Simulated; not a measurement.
Reactions of C5H10 (`CC=C(C)C`).

Computed with an electronic-structure code on PBE0-D4/def2-TZVP structures; ΔE is electronic, products minus reactants. CCSD(T)/CBS is the MP2 limit (def2-TZVPP, def2-QZVPP) plus CCSD(T) − MP2 in def2-TZVPP, frozen cores. This one scheme is used for every species. Functionals use def2-TZVPP. def2 core potentials past Kr. For I, Te outer-core shells are correlated without core-valence functions, which leaves a few kJ/mol of doubt a bond. Each species was taken in one conformer, which may not be the lowest.

```tsv
reaction	CCSD(T)/CBS(def2) (kcal/mol)
`CC=C(C)C` + NH₃ → `CC(C)=CN` + CH₄	3.1
`CC=C(C)C` + `O[SiH](F)[TeH]` → `C[Te][SiH](O)F` + isobutene	-0.5
`CC=C(C)C` + HI → `C/C=C(\C)I` + CH₄	?
`CC=C(C)C` + `BSC(O)O` → `BSC(O)OC` + isobutene	10.3
```

Task: Fill in the missing values. (Best estimate.)

Result: Computed: `CC=C(C)C` + HI → `C/C=C(\C)I` + CH₄: -1.1 kcal/mol.

Largest T1 diagnostic: 0.014, for `BSC(O)O`.

Wall times of runs on species here: CCSD(T)/def2-TZVPP single point (11 runs), 0.55 s to 13 min each. They ran on 2 to 4 threads of various AMD EPYC and Arm Neoverse processors (where recorded), plus one NVIDIA H100 GPU for one of the runs. Some shared hosts and GPUs; development build.
